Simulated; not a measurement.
Calculated with an electronic-structure code (gas phase, PBE0-D4/def2-TZVP geometries, no zero-point term in ΔE). CCSD(T)/CBS adds triple-zeta CCSD(T) − MP2 to the extrapolated MP2 energy (def2 sets, frozen cores). This one scheme is used for every species. DFT in def2-TZVPP. Elements past krypton have def2 core potentials. For In outer-core shells are correlated without core-valence functions, which leaves a few kJ/mol of doubt a bond. Each species was taken in one conformer, which may not be the lowest.

Reaction (ligand exchange at the In–N bond): `O=C=[N][InH2]` + H₂S → `[SH][InH2]` + `N=C=O`

**Question.** Is it downhill or uphill in electronic energy at CCSD(T)/CBS, and by how much? (Estimate.)

**Answer.** Computed: Downhill: ΔE = -4.5 kcal/mol.

**Question.** What do these levels give: BHLYP-D4, r2SCAN, CAM-B3LYP, MP2/def2-SVP, CCSD/def2-SVP, MP2/def2-TZVPP? (Estimate.)

**Answer.** The program gave: BHLYP-D4 -4.7, r2SCAN -6.9, CAM-B3LYP -4.7, MP2/def2-SVP -3.4, CCSD/def2-SVP -3.4, MP2/def2-TZVPP -4.2 kcal/mol.

**Question.** What do rigid-rotor, harmonic-oscillator terms from PBE0-D4/def2-TZVP frequencies (298.15 K, 1 bar) make of the CCSD(T)/CBS value? (Best estimate.)

**Answer.** The calculation gave: ΔZPE = +1.5 kcal/mol, ΔH = -3.5 kcal/mol, ΔS = -5 J/(mol·K), ΔG = -3.1 kcal/mol.

Largest T1 diagnostic among the species: 0.018.

In def2-TZVPP, CCSD(T) changes the Hartree–Fock value by −1.6 kcal/mol (the triples alone add −0.4 kcal/mol) and MP2 changes it by −1.7 kcal/mol. Leaving LDA and LC-ωPBE aside and taking each functional with its dispersion term where it has one, the values, not all of them listed here, spread over 3.2 kcal/mol, from PBE-D4 to CAM-B3LYP-D4. LDA lies −1.0 kcal/mol from PBE without D4.

Wall-clock times of runs on species here (3 to 6 atoms): CCSD(T)/def2-SVP single point (4 runs), 0.15 to 1.1 s each; CAM-B3LYP-D4/def2-TZVPP single point (4 runs), 0.25 to 1.6 s each; BHLYP-D4/def2-TZVPP single point (4 runs), 1 to 75 s each; PBE0-D4/def2-TZVP vibrational analysis (4 runs), 2.9 to 27 s each. They ran on 2 to 4 threads of Intel Xeon 6975P-C (where recorded). Some hosts were shared, so the times are rough. The program was a development build.
